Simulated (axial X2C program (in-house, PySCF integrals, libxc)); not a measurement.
**Which molecule has these constants?**

Calculated with an in-house relativistic program for diatomic molecules, spin-free (one-electron X2C) or two-component (2c: spin–orbit coupling with atomic mean-field Coulomb and Gaunt terms, which also bring small scalar terms), in Dyall basis sets with cores contracted in-house; open shells are unrestricted.

A two-component CCSD(T) calculation in a Dyall 3-zeta basis gave Re = 2.311 Å, ωe = 622.9 cm⁻¹, De = 0.34 eV, Ω = 1/2.

**Question.** Which molecule is it?
A. HAt⁻
B. LiAt⁻
C. NaAt⁻

**Answer.** A. The others have NaAt⁻ 3.068 Å and 152.5 cm⁻¹ (Ω = 1/2); LiAt⁻ 2.702 Å and 314.5 cm⁻¹ (Ω = 1/2).

Frozen shells (counts by l): HAt⁻ At 5s4p3d1f, H none, 9 electrons correlated; NaAt⁻ At 5s4p3d1f, Na 2s1p, 9 electrons correlated; LiAt⁻ At 5s4p3d1f, Li 1s, 9 electrons correlated. Coupled cluster in natural virtuals with an MP2 remainder. Where the outer core of a metal is frozen, bonds come out longer and ionisation energies lower.

Each entry is the lowest single determinant of a limited PBE0 search at one distance. De goes to single-determinant-based atoms at the same level (for ions the charge split of lowest energy) and is withheld (n/a) where an atom does not fit its ground term or J level. Main or longest-lived isotopes.

Cost: 3 timed runs behind this (inputs of 2 atoms) took 24 to 51 s of wall time each, on one thread of Arm Neoverse V1. The hosts were shared, so the times are rough.
